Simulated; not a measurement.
C15H21CoS6⁺, that is Co(sacsac)3 with one electron fewer, relaxed as a doublet with UKS PBE-D4/def2-SVP, starting from the PBE-D4/def2-SVP geometry of the neutral singlet. Force threshold 0.03 eV/Å.

Single mean-field runs in def2-SVP are fitted with def2-universal-jkfit.

Start:

Cartesian coordinates in Å:
```
Co 0.042 0.039 0.038
S -2.182 -0.146 0.289
C -2.679 -0.733 1.804
C -4.180 -0.889 1.931
C -1.904 -1.095 2.919
C -0.515 -1.075 3.131
C -0.019 -1.568 4.475
S 0.729 -0.594 2.080
H -4.538 -0.493 2.904
H -4.717 -0.372 1.113
H -4.453 -1.965 1.891
H -2.490 -1.454 3.784
H -0.570 -1.070 5.301
H 1.063 -1.385 4.607
H -0.201 -2.660 4.570
S -0.399 0.460 -2.122
C -0.745 2.088 -2.471
C -1.078 2.337 -3.928
C -0.775 3.198 -1.611
C -0.529 3.312 -0.231
C -0.682 4.689 0.380
S -0.095 2.112 0.890
H -0.547 3.236 -4.305
H -0.815 1.471 -4.563
H -2.167 2.525 -4.040
H -1.036 4.150 -2.106
H -0.102 5.439 -0.196
H -0.346 4.711 1.434
H -1.748 5.003 0.349
S -0.012 -2.129 -0.543
C 1.460 -2.742 -1.134
C 1.385 -4.195 -1.554
C 2.697 -2.095 -1.292
C 3.098 -0.776 -1.016
C 4.531 -0.413 -1.344
S 2.196 0.514 -0.376
H 2.270 -4.758 -1.190
H 0.467 -4.685 -1.177
H 1.380 -4.268 -2.663
H 3.496 -2.735 -1.705
H 5.232 -1.143 -0.889
H 4.791 0.601 -0.988
H 4.690 -0.446 -2.444
```

```json
{"step": "1", "energy (eV)": "-118445.2788", "largest force component (eV/Å)": "0.286", "SCF passes": "59"}
{"step": "2", "energy (eV)": "-118445.3543", "largest force component (eV/Å)": "0.230", "SCF passes": "35"}
{"step": "3", "energy (eV)": "-118445.3756", "largest force component (eV/Å)": "0.093", "SCF passes": "31"}
{"step": "4", "energy (eV)": "-118445.3820", "largest force component (eV/Å)": "0.110", "SCF passes": "36"}
{"step": "5", "energy (eV)": "-118445.3885", "largest force component (eV/Å)": "0.030", "SCF passes": "30"}
{"step": "6", "energy (eV)": "-118445.3915", "largest force component (eV/Å)": "0.016", "SCF passes": "31"}
{"step": "7", "energy (eV)": "-118445.3934", "largest force component (eV/Å)": "0.025", "SCF passes": "31"}
{"step": "8", "energy (eV)": "-118445.3946", "largest force component (eV/Å)": "0.027", "SCF passes": "31"}
```

Force components are those of the run's own axes.

End:

```xyz
43

Co    0.015    0.053    0.015
S    -2.187   -0.019    0.357
C    -2.680   -0.670    1.850
C    -4.180   -0.726    2.018
C    -1.886   -1.141    2.910
C    -0.490   -1.184    3.082
C     0.037   -1.771    4.369
S     0.730   -0.652    2.022
H    -4.480   -0.264    2.981
H    -4.714   -0.217    1.195
H    -4.513   -1.786    2.043
H    -2.460   -1.526    3.770
H    -0.452   -1.288    5.241
H     1.133   -1.657    4.467
H    -0.206   -2.854    4.414
S    -0.281    0.517   -2.134
C    -0.651    2.136   -2.505
C    -0.847    2.392   -3.980
C    -0.794    3.226   -1.628
C    -0.650    3.324   -0.231
C    -0.907    4.667    0.408
S    -0.222    2.106    0.876
H    -0.225    3.250   -4.312
H    -0.595    1.509   -4.596
H    -1.908    2.659   -4.175
H    -1.057    4.177   -2.124
H    -0.309    5.453   -0.098
H    -0.664    4.674    1.486
H    -1.978    4.941    0.290
S    -0.001   -2.125   -0.450
C     1.464   -2.763   -1.036
C     1.403   -4.242   -1.335
C     2.680   -2.100   -1.280
C     3.067   -0.760   -1.098
C     4.469   -0.375   -1.505
S     2.156    0.536   -0.479
H     2.255   -4.770   -0.858
H     0.458   -4.702   -0.988
H     1.485   -4.406   -2.431
H     3.477   -2.750   -1.683
H     5.207   -1.055   -1.031
H     4.717    0.666   -1.229
H     4.583   -0.481   -2.605
```

By distances, no bond broke or formed. The bond that changes most is Co1–S16, from 2.25 to 2.22 Å (atoms count from 1).

The force fell under the threshold at step 5, but the optimiser went on and released 0.006 eV more. No frequencies were taken in this run, so the end may be a saddle point.

Hardware: 2 threads of AMD EPYC 7R13 on a shared host and a share (18 GiB) of an NVIDIA H100 80GB HBM3. Wall time 34 s.
